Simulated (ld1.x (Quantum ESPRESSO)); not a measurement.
# titanium (Ti) TM: all-electron and pseudo phase curves

Ti, norm-conserving Troullier–Martins (Kleinman–Bylander form), made with ld1.x (Quantum ESPRESSO) 7.5 (PBE, scalar-relativistic). Core [Ne] 3s2, reference 3p6 3d2 4s1 4p0 (charge +1). Waves: 3p (bound): rc 1.25 bohr; 3d (bound): rc 1.55 bohr; 4s (bound): rc 2.35 bohr. Local part: the s channel. Core correction: none.

The phase is arctan(r·u′/u) with u = r·R(r), unwrapped; energies in Ry, scanned from -5 to 5 Ry. A pole is an energy at which the radial function vanishes at the test radius. The pseudo phase is shifted by a multiple of π to meet the all-electron one at the reference energy, and phase errors are pseudo minus all-electron; the curves can meet again beyond the range given. Levels narrower than the energy grid can be missing from the lists of poles.

| channel | radius (bohr) | reference energy (Ry) | poles, all-electron | poles, pseudo | unbroken range about the reference energy with phases within 0.05 rad | phase error 1 Ry above the reference energy (rad) |
| --- | --- | --- | --- | --- | --- | --- |
| s | 2.56 | -0.76 | 2.08 | 1.51 | -4.9 to 1.2 | -0.030 |
| p | 2.56 | -3.39 | -3.32, 3.02 | -3.32 | below -1.6 | +0.021 |
| d | 2.56 | -0.84 | -0.54, 4.38 | -0.51 | below -0.1 | +0.070 |

Phases in the s channel:

```tsv
E (Ry)	all-electron	pseudo
-5.00	1.441	1.365
-4.48	1.370	1.348
-3.96	1.342	1.328
-3.44	1.313	1.301
-2.92	1.274	1.264
-2.40	1.218	1.209
-1.88	1.125	1.117
-1.36	0.940	0.934
-0.84	0.450	0.450
-0.32	-0.584	-0.598
0.20	-1.156	-1.185
0.72	-1.368	-1.406
1.24	-1.474	-1.523
1.76	-1.540	-1.611
2.28	-1.588	-1.705
2.80	-1.630	-1.869
3.32	-1.670	-2.551
3.84	-1.715	-4.200
4.36	-1.772	-4.509
4.88	-1.858	-4.613
```

Time and hardware: the run behind this took 2.8 s on one thread (processor not recorded).
